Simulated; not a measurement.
The numbers below are computed, except where a source is named.
Question: Md11+, configuration [Hg] 5f(5/2: 6, 7/2: 1) 6p(1/2: 1, 3/2: 2) (not the ground configuration). Level of theory: Dirac Kohn-Sham, BLYP, spin-unpolarised, spherical densities, finite nucleus; Fermi nuclear charge, rms radius 5.89 fm (estimated from 0.836 A^(1/3) + 0.57 fm) (a radial shooting solver on a logarithmic mesh with Libxc functionals). Some entries of the table are withheld. Estimate them.

orbital  occ.  eigenvalue (hartree)  <1/r> (bohr^-1)
1s1/2       2             -5364.409            146.4
2s1/2       2             -1045.200            37.89
2p1/2       2             -1013.147            37.99
2p3/2       4             -786.7941            25.42
3s1/2       2             -276.8004            13.61
3p1/2       2             -261.7340              (1)
3p3/2       4             -208.3195              (2)
3d3/2       4             -184.5883            10.11
3d5/2       6             -174.4070            9.509
4s1/2       2             -79.42393            5.842
4p1/2       2             -72.35797            5.740
4p3/2       4             -57.77717            4.596
4d3/2       4             -46.62456            4.424
4d5/2       6             -44.04987            4.212
4f5/2       6                   (3)            3.978
4f7/2       8                   (4)            3.898
5s1/2       2                   (5)            2.670
5p1/2       2             -20.80239            2.563
5p3/2       4             -16.92673            2.130
5d3/2       4                   (6)            1.929
5d5/2       6                   (7)            1.847
6s1/2       2                   (8)            1.236
6p1/2       1              -7.52240            1.153
5f5/2       6              -6.94013            1.483
5f7/2       1              -6.82804            1.456
6p3/2       2              -6.58502           0.9937

Answer: 
(1) 3p1/2 <1/r> (bohr^-1): 13.55
(2) 3p3/2 <1/r> (bohr^-1): 10.21
(3) 4f5/2 eigenvalue (hartree): -29.36105
(4) 4f7/2 eigenvalue (hartree): -28.64050
(5) 5s1/2 eigenvalue (hartree): -23.76218
(6) 5d3/2 eigenvalue (hartree): -12.55010
(7) 5d5/2 eigenvalue (hartree): -11.95905
(8) 6s1/2 eigenvalue (hartree): -8.57759

The calculation behind this needed 0.2 s of wall time on one thread (processor not recorded).
